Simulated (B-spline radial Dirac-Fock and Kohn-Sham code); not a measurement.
X-ray form factors of meitnerium in several charge states

Method: Dirac-Fock densities. Computed with an atomic code on a B-spline grid.

Configurations: Mt⁷²⁺ [Kr] 4d1; Mt⁷⁴⁺ [Ar] 3d10 4s2 4p5; Mt⁷⁵⁺ [Ar] 3d10 4s2 4p4; Mt⁷⁶⁺ [Ar] 3d10 4s2 4p3; Mt⁷⁸⁺ [Ar] 3d10 4s2 4p1. The first column is f₀ of Mt⁷²⁺, the others are differences from it.

| s (Å⁻¹) | Mt⁷²⁺ | Δ Mt⁷⁴⁺ | Δ Mt⁷⁵⁺ | Δ Mt⁷⁶⁺ | Δ Mt⁷⁸⁺ |
| --- | --- | --- | --- | --- | --- |
| 0 | 37.000 | -2.000 | -3.000 | -4.000 | -6.000 |
| 0.05 | 36.984 | -1.997 | -2.996 | -3.995 | -5.993 |
| 0.1 | 36.938 | -1.990 | -2.985 | -3.980 | -5.971 |
| 0.15 | 36.860 | -1.977 | -2.966 | -3.955 | -5.934 |
| 0.2 | 36.751 | -1.960 | -2.940 | -3.921 | -5.883 |
| 0.25 | 36.613 | -1.938 | -2.907 | -3.877 | -5.818 |
| 0.3 | 36.445 | -1.911 | -2.867 | -3.824 | -5.740 |
| 0.35 | 36.248 | -1.879 | -2.820 | -3.762 | -5.649 |
| 0.4 | 36.023 | -1.844 | -2.767 | -3.692 | -5.544 |
| 0.45 | 35.771 | -1.804 | -2.708 | -3.614 | -5.429 |
| 0.5 | 35.494 | -1.760 | -2.643 | -3.528 | -5.301 |
| 0.6 | 34.865 | -1.663 | -2.498 | -3.336 | -5.016 |
| 0.7 | 34.149 | -1.553 | -2.335 | -3.120 | -4.696 |
| 0.8 | 33.356 | -1.434 | -2.158 | -2.885 | -4.348 |
| 0.9 | 32.498 | -1.309 | -1.971 | -2.637 | -3.979 |
| 1 | 31.588 | -1.180 | -1.778 | -2.380 | -3.598 |
| 1.1 | 30.638 | -1.049 | -1.583 | -2.121 | -3.211 |
| 1.2 | 29.661 | -0.920 | -1.389 | -1.863 | -2.826 |
| 1.4 | 27.672 | -0.673 | -1.019 | -1.371 | -2.089 |
| 1.6 | 25.704 | -0.455 | -0.691 | -0.932 | -1.431 |
